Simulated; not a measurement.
Isolated molecules relaxed with PBE0-D4/def2-TZVP; ΔE leaves out vibrations. CCSD(T)/CBS is the MP2 limit (def2-TZVPP, def2-QZVPP) plus CCSD(T) − MP2 in def2-TZVPP, frozen cores. Functionals use def2-TZVPP. Elements past krypton have def2 core potentials. For Te outer-core shells are correlated without core-valence functions, which leaves a few kJ/mol of doubt a bond.

Consider the redistribution: `FB1B[SiH2]1` + `B1C[Te]1` → `B1B[SiH2]1` + `FB1C[Te]1`.

CCSD(T)/CBS gives +0.12 eV.

Task: Another level gave +0.15 eV. Which?
A. RPA@PBE/def2-TZVPP
B. LDA (SPW92)/def2-TZVPP
C. BLYP-D4/def2-TZVPP
D. r2SCANh/def2-TZVPP

Result: D. r2SCANh 0.15, LDA (SPW92) 0.08, BLYP-D4 0.24, RPA@PBE/def2-TZVPP 0.19 eV.

Largest T1 diagnostic among the species: 0.018.

Leaving LDA and LC-ωPBE aside and taking each functional with its dispersion term where it has one, the values, not all of them listed here, spread over 0.12 eV, from PBE-QIDH to BLYP-D4. LDA lies −0.05 eV from PBE without D4. In def2-TZVPP, CCSD(T) changes the Hartree–Fock value by −0.16 eV (the triples alone add −0.01 eV) and MP2 changes it by −0.20 eV. At CCSD(T), def2-SVP lies +0.07 eV from the extrapolated value and def2-TZVPP +0.03 eV.

CCSD(T)/CBS has its own doubt, a few kJ/mol and more with outer-core shells, so smaller differences from it don't rank the levels.

Wall times of runs on species here (6 to 7 atoms): BLYP-D4/def2-TZVPP single point (4 runs), 1.4 to 2.1 s each; LC-wPBE/def2-TZVPP single point (4 runs), 1.4 to 2.5 s each; PBE0-D4/def2-TZVP relaxation (4 runs), 7.5 to 25 s each; PBE0-D4/def2-TZVP vibrational analysis (4 runs), 36 to 82 s each. They ran on 2 threads of Arm Neoverse V1 or Arm Neoverse V2. The hosts were shared, so the times are rough. The program was a development build.
